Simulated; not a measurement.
The numbers below are computed, except where a source is named.
Species: the flerovium ion Fl0.6+. Configuration: [Rn] 5f14 6d10 7s1.4 7p2 (fractional occupations, a model configuration). Code: a radial shooting solver on a logarithmic mesh with Libxc functionals. Model: Dirac Kohn-Sham, PBE, spin-unpolarised, spherical densities, finite nucleus; open shells fill j = l - 1/2 first; Fermi nuclear charge, rms radius 6.1 fm (estimated from 0.836 A^(1/3) + 0.57 fm). Some entries of the table are withheld. Estimate them.

orbital,occ.,eigenvalue (hartree),<1/r> (bohr^-1),<r> (bohr)
1s1/2,2,-7383.786,194.8,0.009488
2s1/2,2,-1513.609,52.58,0.03887
2p1/2,2,-1478.653,53.62,0.02992
2p3/2,4,-1037.174,29.37,0.04369
3s1/2,2,-407.3177,18.30,0.1034
3p1/2,2,-389.3778,18.45,0.09524
3p3/2,4,-282.3229,12.00,0.1198
3d3/2,4,-253.4178,11.90,0.1020
3d5/2,6,-235.5636,10.98,0.1085
4s1/2,2,-117.4643,7.752,0.2219
4p1/2,2,-108.4906,7.708,0.2170
4p3/2,4,-77.81695,5.523,0.2615
4d3/2,4,-63.70245,5.355,0.2527
4d5/2,6,-58.84983,5.027,0.2643
4f5/2,6,-40.35323,4.816,0.2434
4f7/2,8,-38.91732,4.694,0.2488
5s1/2,2,-31.10595,3.580,0.4379
5p1/2,2,-27.02854,3.488,0.4437
5p3/2,4,-18.14095,2.642,0.5302
5d3/2,4,-12.16160,2.442,0.5584
5d5/2,6,-10.91938,2.306,0.5836
6s1/2,2,-6.01726,(1),0.8862
6p1/2,2,-4.50577,1.497,0.9400
5f5/2,6,-3.82846,1.949,0.6666
5f7/2,8,-3.55762,1.898,0.6824
6p3/2,4,-2.57535,1.132,1.167
6d3/2,4,-0.83530,(2),1.486
7s1/2,1.4,-0.67740,0.5979,2.168
6d5/2,6,-0.67664,(3),1.599
7p1/2,2,-0.35730,0.4843,2.649
7p3/2,0,-0.19382,0.3385,3.682

Answer. 
(1) 6s1/2 <1/r> (bohr^-1): 1.605
(2) 6d3/2 <1/r> (bohr^-1): 0.8764
(3) 6d5/2 <1/r> (bohr^-1): 0.8100

Cost: the run behind this took 0.19 s of wall time on one thread (processor not recorded).
